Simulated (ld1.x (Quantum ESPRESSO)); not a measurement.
**PBE PAW dataset for lanthanum, scalar-relativistic all-electron reference.**

* Element: La
* Generator: ld1.x (Quantum ESPRESSO) 7.5
* Type: PAW
* Functional: PBE
* Relativity: scalar-relativistic
* Frozen core: [Kr] 4d10
* Valence charge: 11
* Reference configuration: 4f0 5s2 5p6 5d1 6s2 6p0
* Partial waves: 5s (bound): rcut 2.35, rcutus 3.05 bohr; 6s (bound): rcut 2.35, rcutus 3.05 bohr; 5p (bound): rcut 2.60, rcutus 2.75 bohr; 6p (bound, empty): rcut 2.60, rcutus 2.75 bohr; 5d (bound): rcut 1.95, rcutus 2.35 bohr; 5d channel at 2.05 Ry: rcut 1.95, rcutus 2.35 bohr; 4f (bound, empty): rcut 1.80, rcutus 1.95 bohr; 4f channel at 0.25 Ry: rcut 1.80, rcutus 1.95 bohr
* Local potential: all-electron potential smoothed inside 2.85 bohr (lloc = -2)
* Core correction: Bessel-smoothed model core inside 1.55 bohr
* Augmentation charge: BG, radius 1.35 bohr

All-electron outer shells of the reference configuration (PBE, scalar-relativistic, ld1.x):

```json
{"shell": "4p", "level (eV)": "-200.00", "outermost node (bohr)": "0.34", "outermost maximum (bohr)": "0.63"}
{"shell": "4d", "level (eV)": "-103.85", "outermost node (bohr)": "0.32", "outermost maximum (bohr)": "0.68"}
{"shell": "5s", "level (eV)": "-38.92", "outermost node (bohr)": "0.77", "outermost maximum (bohr)": "1.41"}
{"shell": "5p", "level (eV)": "-22.40", "outermost node (bohr)": "0.83", "outermost maximum (bohr)": "1.58"}
{"shell": "4f", "level (eV)": "-4.35", "outermost node (bohr)": "–", "outermost maximum (bohr)": "0.75"}
{"shell": "6s", "level (eV)": "-3.68", "outermost node (bohr)": "1.86", "outermost maximum (bohr)": "3.84"}
{"shell": "5d", "level (eV)": "-3.09", "outermost node (bohr)": "0.95", "outermost maximum (bohr)": "2.21"}
{"shell": "6p", "level (eV)": "-1.35", "outermost node (bohr)": "2.21", "outermost maximum (bohr)": "4.93"}
```

Question: Does this generation succeed?

Answer: No. ld1.x (Quantum ESPRESSO) 7.5 stopped with "new_paw_hamiltonian: negative rho": the spherical valence density built from the smooth waves and the augmentation charge turned negative at some radius.

Time and hardware: the run behind this lasted 0.26 s of wall time on one thread (processor not recorded).
